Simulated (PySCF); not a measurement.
## Worked example: chemical shift, span and skew from a shielding tensor

B(F)3(NH3) (BF₃H₃N), SMILES FB(F)F.N (of its parts, which are bonded in the computed structure), neutral, multiplicity 1. Atoms are numbered in the order given.

```xyz
8

B      0.0000     0.0000     0.2141
F      1.1486     0.6631     0.5412
F      0.0000    -1.3263     0.5412
F     -1.1486     0.6631     0.5412
N      0.0000     0.0000    -1.4624
H     -0.8293    -0.4788    -1.8154
H      0.8293    -0.4788    -1.8154
H      0.0000     0.9576    -1.8154
```
Charge 0, spin multiplicity 1.

The structure is a stationary point at PBE0-D3(BJ)/def2-SVP. The isomer is the one that the SMILES or the coordinates give; other isomers of the formula were not compared.

GIAO shieldings from PBE0/pcSseg-1 run with PySCF, non-relativistic, no solvent. The symmetric part of the tensor of F2 has the principal values 305.7, 324.3, 378.7 ppm. The same nucleus in CFCl3 has σ = 167.2 ppm at this level (PySCF, at its B3LYP-D3(BJ)/def2-TZVP geometry).

### Question
Work out the isotropic shielding, the ¹⁹F shift against CFCl3, the span and the skew.

### Answer

σ(iso) = (σ11 + σ22 + σ33)/3 = 336.2 ppm. δ = σ(ref) − σ(iso) = 167.2 − (336.2) = -169.0 ppm.
Span Ω = σ33 − σ11 = 73.0 ppm. Skew κ = 3(σ(iso) − σ22)/Ω = 0.49. Tumbling in solution averages the tensor to δ; in a static solid the shielding alone would spread this spin-1/2 line over Ω.
